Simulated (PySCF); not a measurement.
O$_{2}$Zr, triplet (typed; the unrestricted solution is spin-contaminated), geometry from GFN2-xTB (such geometries of metal compounds can be far from the true shape) (the multiplicity is a formal guess) (core potentials on Zr).

Here is a job for PySCF.
```python
from pyscf import gto, scf

mol = gto.Mole()
mol.atom = '''
    Zr   -0.105789   -0.117202   -0.151975
    O     1.510247    0.523816   -0.665234
    O    -0.981303    0.062193    1.425111
'''
mol.basis = 'def2-sv(p)'
mol.ecp = {'Zr': 'def2-sv(p)'}
mol.charge = 0
mol.spin = 2
mol.verbose = 4
mol.build()

mf = scf.UHF(mol)
mf.kernel()
```

### Question
Estimate the HOMO energy that HF/def2-SV(P) (PySCF) returns for this input.

### Answer
-7.21 eV

### Question
What Mulliken (on the basis functions themselves) charges in atom order does HF/def2-SV(P) give?

### Answer
Zr1 1.13, O2 -0.56, O3 -0.56

### Question
Estimate the <S^2> that HF/def2-SV(P) returns for this input.

### Answer
2.248

These values belong to the state on which the SCF converged, which isn't shown to be the lowest.
